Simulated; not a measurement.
Program: an electronic-structure code. Geometries: PBE0-D4/def2-TZVP. ΔE: electronic, gas phase. CBS: MP2 limit from def2 TZ/QZ plus the TZ coupled-cluster correction, frozen cores. This one scheme is used for every species. DFT in def2-TZVPP. B3LYP here is the variant with VWN-RPA as its local correlation; programs differ in this. Each species was taken in one conformer, which may not be the lowest.

Consider the ligand exchange at the Si–O bond: `BO[SiH](C)F` + `N[SiH3]` → `C[SiH](F)N[SiH3]` + `BO`.

```json
{"level": "PBE-D4", "ΔE (kJ/mol)": "18.8", "difference from CCSD(T)/CBS": "-7.0"}
{"level": "PBE0-D4", "ΔE (kJ/mol)": "21.4", "difference from CCSD(T)/CBS": "-4.4"}
{"level": "B3LYP-D4", "ΔE (kJ/mol)": "25.8", "difference from CCSD(T)/CBS": "0.0"}
{"level": "ωB97X-V", "ΔE (kJ/mol)": "26.0", "difference from CCSD(T)/CBS": "0.2"}
{"level": "ωB97M-V", "ΔE (kJ/mol)": "25.0", "difference from CCSD(T)/CBS": "-0.8"}
{"level": "B2PLYP", "ΔE (kJ/mol)": "29.9", "difference from CCSD(T)/CBS": "4.1"}
{"level": "r2SCAN", "ΔE (kJ/mol)": "27.7", "difference from CCSD(T)/CBS": "1.9"}
{"level": "PBE0", "ΔE (kJ/mol)": "25.1", "difference from CCSD(T)/CBS": "-0.7"}
{"level": "HF/def2-TZVPP", "ΔE (kJ/mol)": "41.5", "difference from CCSD(T)/CBS": "15.7"}
{"level": "MP2/def2-TZVPP", "ΔE (kJ/mol)": "24.7", "difference from CCSD(T)/CBS": "-1.1"}
{"level": "HF/def2-QZVPP", "ΔE (kJ/mol)": "42.6", "difference from CCSD(T)/CBS": "16.8"}
{"level": "MP2/def2-QZVPP", "ΔE (kJ/mol)": "25.5", "difference from CCSD(T)/CBS": "-0.3"}
{"level": "SCS-MP2/def2-QZVPP", "ΔE (kJ/mol)": "28.4", "difference from CCSD(T)/CBS": "2.6"}
{"level": "HF/CBS(def2)", "ΔE (kJ/mol)": "42.8", "difference from CCSD(T)/CBS": "17.0"}
{"level": "MP2/CBS(def2)", "ΔE (kJ/mol)": "25.4", "difference from CCSD(T)/CBS": "-0.4"}
{"level": "CCSD/CBS(def2)", "ΔE (kJ/mol)": "28.3", "difference from CCSD(T)/CBS": "2.5"}
{"level": "CCSD(T)/CBS", "ΔE (kJ/mol)": "25.8", "difference from CCSD(T)/CBS": "0"}
```

Largest T1 diagnostic among the species: 0.014.

The D4 term adds −6.3 kJ/mol with B3LYP and −3.7 kJ/mol with PBE0; it sums over pairs of atoms, weighted by their polarisabilities, and B3LYP, whose exchange is more repulsive, gets the larger term. In def2-TZVPP, CCSD(T) changes the Hartree–Fock value by −16.5 kJ/mol (the triples alone add −2.5 kJ/mol) and MP2 changes it by −16.8 kJ/mol.

CCSD(T)/CBS has its own doubt, a few kJ/mol and more with outer-core shells, so smaller differences from it don't rank the levels.

Wall-clock times of runs on species here (5 to 13 atoms): PBE-D4/def2-TZVPP single point (4 runs), 0.65 to 2.5 s each on 2 to 4 threads; B97M-V/def2-TZVPP single point (2 runs), 2 to 2.5 s each on 2 to 4 threads; wB97X-V/def2-TZVPP single point (4 runs), 1.8 to 8 s each on 2 to 4 threads; PBE0-D4/def2-TZVP vibrational analysis (2 runs), 13 to 15 s each on 2 to 4 threads; MP2/def2-QZVPP single point (2 runs), 18 to 23 s each on 4 threads; CCSD(T)/def2-TZVPP single point (4 runs), 2.5 s to 3.6 min each on 2 to 4 threads. The processor was Arm Neoverse V2 (where recorded). Some hosts were shared, and the program was a development build.
